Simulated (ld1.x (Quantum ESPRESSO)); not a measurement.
# Pseudopotential generation for nobelium (No): TM, PBE, scalar-relativistic.

ld1.x (Quantum ESPRESSO) 7.5 input, shortened:

```
&input
   title='No', zed=102., rel=1, dft='PBE', iswitch=3,
   config='[Rn] 5f14 6d0 7s1 7p0'
 /
 &inputp
   pseudotype=2, tm=.true., lloc=1,
   nlcc=.true.
 /
4
7S  1  0   1.00   0.00  3.20  3.20  0.0
6D  3  2   0.00   0.00  2.25  2.25  0.0
5F  4  3  14.00   0.00  1.10  1.10  0.0
6P  2  1   6.00   0.00  2.60  2.60  0.0
 &test
   configts(1)='5f14 6p6 6d0 7s1 7p0'
 /
```

All-electron outer shells of the reference configuration (PBE, scalar-relativistic, ld1.x):

| shell | level (eV) | outermost node (bohr) | outermost maximum (bohr) |
| --- | --- | --- | --- |
| 5d | -153.51 | 0.36 | 0.65 |
| 6s | -71.07 | 0.64 | 1.09 |
| 6p | -32.65 | 0.73 | 1.35 |
| 5f | -12.80 | 0.36 | 0.79 |
| 7s | -9.79 | 1.44 | 2.93 |
| 6d | -5.98 | 0.88 | 2.20 |
| 7p | -5.16 | 1.91 | 4.26 |

(1) Estimate the cutoffs (Ry, on a coarse ladder) from which the occupation-weighted sum of valence levels, in a spherical-Bessel basis at the reference potential, stays within 10 and 1 mRy of its value at 400 Ry.

(2) What does a ghost test show?

(3) Which valence shell sets the plane-wave cutoff?

Results:

(1) 200 Ry and 300 Ry.

(2) Ghost state, extra bound levels that the all-electron valence spectrum of the same l lacks: s at -24.4 eV. A true bound ghost makes a file unfit for plane-wave use.

(3) 5f: its level needs 200 Ry to come within 1 mRy, against 15 Ry for 6p.

Its largest configuration-test error is +153 meV (5f13 6p6 6d0 7s0 7p0). 4 of 7 tests not solved or not reliable. Not counted: 5f14 6p6 6d0 7s2 7p0 (solver errors, printed error -4487 eV); 5f14 6p6 6d0.5 7s1.5 7p0 (solver errors, printed error -4482 eV); 5f13 6p6 6d0 7s2 7p0 (pseudo-atom not self-consistent, printed error -1658 eV); 1 more.

Timing: the calculation behind this took 4.7 s on one thread (processor not recorded).
